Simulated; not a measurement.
The gradient vanishes at this geometry of H5NSi3.

```xyz
9

Si    -1.7197    -0.2173    -0.0117
N      1.6898     0.5318    -1.0258
Si     2.2124    -0.5803     0.1237
Si     0.4177     0.7452     0.1605
H     -1.6187    -1.5623    -0.6545
H     -2.6219     0.6580    -0.8283
H     -2.3069    -0.3538     1.3586
H      3.5578    -1.2372    -0.0865
H      0.3894     2.0158     0.9641
```
Charge 0, spin multiplicity 1.

### Question
A frequency calculation with PBE/def2-TZVP, restricted as run follows. What does it show?

### Answer
Minimum. Harmonic wavenumbers (cm⁻¹): 73, 88, 151, 290, 328, 382, 461, 492, 520, 645, 769, 798, 839, 897, 899, 932, 2047, 2106, 2144, 2161, 2179. Another start of this set ends 1.28 eV lower at this level (bonds 5 H–Si, 3 N–Si, 2 Si–Si; Cs).
